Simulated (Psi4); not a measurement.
C$_{4}$H$_{9}$O$_{2}$ (SMILES [CH2]OCC(C)O), doublet, geometry from GFN2-xTB.

Psi4 was given this input:
```
memory 2 GB

molecule mol {
0 2
C     2.444296   -1.025036   -0.300936
O     1.317205   -0.308743   -0.565840
C     0.463977   -0.082881    0.527388
C    -0.783686    0.657460    0.038948
C    -1.611087   -0.220084   -0.896231
O    -1.502908    1.029738    1.196426
H     2.490448   -1.629604    0.586972
H     3.008382   -1.275131   -1.176737
H     0.963180    0.529740    1.290565
H     0.168396   -1.032690    0.994369
H    -0.452329    1.556790   -0.505233
H    -1.989422   -1.084743   -0.354887
H    -2.453229    0.337928   -1.301646
H    -0.986440   -0.559316   -1.717278
H    -2.344360    1.412315    0.924168
}

set {
  basis sto-3g
  reference uks
}

energy('cam-b3lyp')
print_variables()
```

Question: Predict the <S^2> from CAM-B3LYP/STO-3G (Psi4).

Answer: 0.752

Question: Give the number of basis functions at the level CAM-B3LYP/STO-3G.

Answer: 39

These values belong to the state on which the SCF converged, which isn't shown to be the lowest.
